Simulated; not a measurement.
Program: an electronic-structure code. Geometries: PBE0-D4/def2-TZVP. ΔE: electronic, gas phase. CCSD(T)/CBS adds triple-zeta CCSD(T) − MP2 to the extrapolated MP2 energy (def2 sets, frozen cores). This one scheme is used for every species. Functionals use def2-TZVPP. def2 core potentials past Kr. For Sn outer-core shells are correlated without core-valence functions, which leaves a few kJ/mol of doubt a bond. Each species was taken in one conformer, which may not be the lowest.

Reaction (ligand exchange at the Si–O bond): `C[Si](C)(C)[O][Sn]([F])([F])[F]` + `CN(C)N` → `CN(C)N[Si](C)(C)C` + `[OH][Sn]([F])([F])[F]`

Problem. Is it downhill or uphill in electronic energy at CCSD(T)/CBS, and by how much? (Best estimate.)

Solution. The calculation gave: Uphill: ΔE = +16.9 kcal/mol.

Problem. What do these levels give: PBE-D4, r2SCAN-D4, PBE0-D4, ωB97X-V, ωB97M-V, PBE, r2SCAN, SCS-MP2/def2-TZVPP, CCSD(T)/def2-TZVPP, SCS-MP2/def2-QZVPP, MP2/CBS(def2), CCSD/CBS(def2)? (An estimate is asked.)

Solution. The program gave: PBE-D4 14.6, r2SCAN-D4 16.3, PBE0-D4 15.3, ωB97X-V 16.0, ωB97M-V 15.8, PBE 15.3, r2SCAN 16.7, SCS-MP2/def2-TZVPP 16.5, CCSD(T)/def2-TZVPP 16.5, SCS-MP2/def2-QZVPP 16.8, MP2/CBS(def2) 16.2, CCSD/CBS(def2) 17.3 kcal/mol.

Largest T1 diagnostic among the species: 0.015.

In def2-TZVPP, CCSD(T) changes the Hartree–Fock value by −3.0 kcal/mol (the triples alone add −0.4 kcal/mol) and MP2 changes it by −3.7 kcal/mol. The D4 term adds −1.0 kcal/mol with B3LYP and −0.7 kcal/mol with PBE0; it sums over pairs of atoms, weighted by their polarisabilities, and B3LYP, whose exchange is more repulsive, gets the larger term.

B3LYP here is the variant with VWN-RPA as its local correlation; programs differ in this.

Wall-clock times of runs on species here (6 to 24 atoms): PBE-D4/def2-TZVPP single point (4 runs), 1.5 to 3.4 s each on 2 to 4 threads, plus one NVIDIA H100 GPU for 2 of the runs; PBE0-D4/def2-TZVP vibrational analysis, 60 s on 4 threads. They ran on AMD EPYC 7R13 or Arm Neoverse V1. The hosts and some GPUs were shared with other jobs. The program was a development build.
